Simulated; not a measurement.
`C=CO[SiH2][SiH3]` and `BOC=C` differ in one atom or group.

PBE0-D4/def2-TZVP geometries, multiplicity 1. Each molecule was computed in one conformer, which needn't be the lowest.

```tsv
property	`C=CO[SiH2][SiH3]`
size of the dipole moment (ωB97M-V/def2-TZVPP) / D	0.87
size of the dipole moment (PBE/def2-TZVPP) / D	0.82
HOMO–LUMO gap (PBE/def2-TZVPP) / eV	4.45
HOMO–LUMO gap (ωB97M-V/def2-TZVPP) / eV	10.46
HOMO–LUMO gap (B3LYP/def2-TZVPP) / eV	6.10
LUMO energy (PBE/def2-TZVPP) / eV	-1.29
```

Question: What does the change do to each property? (Best estimate.)

Answer: Computed: 
```tsv
property	`BOC=C`	shift
size of the dipole moment (ωB97M-V/def2-TZVPP) / D	1.06	0.19
size of the dipole moment (PBE/def2-TZVPP) / D	1.10	0.28
HOMO–LUMO gap (PBE/def2-TZVPP) / eV	4.58	0.13
HOMO–LUMO gap (ωB97M-V/def2-TZVPP) / eV	10.82	0.36
HOMO–LUMO gap (B3LYP/def2-TZVPP) / eV	6.21	0.11
LUMO energy (PBE/def2-TZVPP) / eV	-1.84	-0.55
```

With PBE0 the HOMO falls by 0.62 eV and the LUMO falls by 0.41 eV, so the gap widens by about 0.21 eV. PBE moves the HOMO by -0.69 eV and ωB97M-V by -0.66 eV. The zero-point energy changes by -52.9 kJ/mol with -12 modes. Dipoles are sizes alone; their direction can turn.

B3LYP here is the variant with VWN-RPA as its local correlation; programs differ in this.

Positive LUMOs are unbound, so they and the gaps depend on the basis.

Wall times of runs on species here (9 to 13 atoms): PBE0-D4/def2-TZVPP single point (2 runs), 0.9 to 3.9 s each; B97M-V/def2-TZVPP single point (2 runs), 2.2 to 13 s each; PBE0-D4/def2-TZVP relaxation (2 runs), 6 to 73 s each; PBE0-D4/def2-TZVP vibrational analysis (2 runs), 33 s to 3.8 min each. They ran on 4 threads of Arm Neoverse V1 (where recorded). Some hosts were shared with other jobs. The program was a development build.
